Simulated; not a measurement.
The numbers below are computed, except where a source is named.
The uranium ion U62+, 30 electrons, occupied as [Ar] 3d10 4s2 (the NIST ground configuration).

Level of theory: scalar-relativistic Kohn-Sham, PBEsol, spin-polarised, spherical densities, finite nucleus; Fermi nuclear charge, rms radius 5.8571 fm (a radial shooting solver on a logarithmic mesh with Libxc functionals).

Energy parts (hartree):
part                       energy
total                 -24648.5406
kinetic                29461.2254
electron-nucleus      -57648.4932
Hartree                 3854.0568
exchange-correlation    -315.3296

Orbitals (lengths in bohr, moments of r in powers of bohr; <r^-3> diverges for s and p1/2; r(90%) holds 90 % of the orbital's charge):
| orbital | occ. | eigenvalue (hartree) | <1/r> | <r^-3> | r(90%) |
|---|---|---|---|---|---|
| 1s | 2 | -4400.553 | 122.5 | - | 0.0253 |
| 2s | 2 | -935.6629 | 28.95 | - | 0.0894 |
| 2p | 6 | -801.7839 | 24.20 | 47730 | 0.0871 |
| 3s | 2 | -333.0089 | 10.89 | - | 0.213 |
| 3p | 6 | -295.3458 | 9.560 | 12150 | 0.221 |
| 3d | 10 | -264.1340 | 8.871 | 1362 | 0.206 |
| 4s | 2 | -165.3565 | 5.384 | - | 0.403 |

The highest occupied level is 4s at -4499.6 eV. For comparison, the ionisation energy in NIST's Atomic Spectra Database is 4513 eV (theoretical). In exact Kohn-Sham theory the highest level is minus the ionisation energy; the functional's error, spin-orbit coupling or QED terms that a run lacks, the filling of open shells and the uncertainty of a tabulated value can all part the two. The density falls to 0.001 e/bohr^3 at r = 0.70 bohr. Summed over all electrons, <r^2> = 0.6223 bohr^2, which gives a Langevin (diamagnetic) susceptibility term of -0.493 x 10^-6 cm^3/mol.

Beside tabulated values, note that scalar-relativistic runs lack spin-orbit coupling.

The run behind this needed 0.16 s on one thread (processor not recorded).
